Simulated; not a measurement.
`C#[C][GeH2][GaH2]` + HCl → `C#[C][GeH2][Cl]` + `[GaH3]`  (cleavage of the Ge–Ga bond)

Computed with an electronic-structure code on PBE0-D4/def2-TZVP structures; ΔE is electronic, products minus reactants. CCSD(T)/CBS is the MP2 limit (def2-TZVPP, def2-QZVPP) plus CCSD(T) − MP2 in def2-TZVPP, frozen cores. This one scheme is used for every species. Functionals use def2-TZVPP. B3LYP here is the variant with VWN-RPA as its local correlation; programs differ in this. For Ga, Ge outer-core shells are correlated without core-valence functions, which leaves a few kJ/mol of doubt a bond. Scalar relativity is left out up to krypton.

Problem. Is it downhill or uphill in electronic energy at CCSD(T)/CBS, and by how much? (Estimate.)

Solution. Computed: Downhill: ΔE = -26.4 kJ/mol.

Problem. What do these levels give: B3LYP-D4, BHLYP-D4, ωB97M-V, B3LYP, r2SCAN0, LC-ωPBE, CCSD/def2-SVP, CCSD(T)/def2-SVP, MP2/def2-TZVPP, CCSD/def2-TZVPP, MP2/def2-QZVPP, HF/CBS(def2)? (Estimate.)

Solution. The calculation gave: B3LYP-D4 -29.4, BHLYP-D4 -35.1, ωB97M-V -34.5, B3LYP -31.9, r2SCAN0 -32.4, LC-ωPBE -33.2, CCSD/def2-SVP -35.7, CCSD(T)/def2-SVP -34.3, MP2/def2-TZVPP -32.8, CCSD/def2-TZVPP -30.4, MP2/def2-QZVPP -31.7, HF/CBS(def2) -55.0 kJ/mol.

Largest T1 diagnostic among the species: 0.013.

From BLYP to BHLYP (50 % exact exchange), in def2-TZVPP and without D4, ΔE moves by −10.5 kJ/mol. At CCSD(T), def2-SVP lies −7.9 kJ/mol from the extrapolated value and def2-TZVPP −2.5 kJ/mol. In def2-TZVPP, CCSD(T) changes the Hartree–Fock value by +24.7 kJ/mol (the triples alone add +1.5 kJ/mol) and MP2 changes it by +20.9 kJ/mol.

Wall-clock times of runs on species here (2 to 9 atoms): PBE0-D4/def2-TZVPP single point (4 runs), 0.2 to 2.7 s each on 2 to 4 threads; LC-wPBE/def2-TZVPP single point, 2.2 s on 4 threads; PBE0-D4/def2-TZVP relaxation (4 runs), 0.65 to 83 s each on 2 to 4 threads; PBE0-D4/def2-TZVP vibrational analysis (4 runs), 1.5 s to 2 min each on 2 to 4 threads. The processor was Arm Neoverse V2 (where recorded). Some hosts were shared, so the times are rough. The program was a development build.
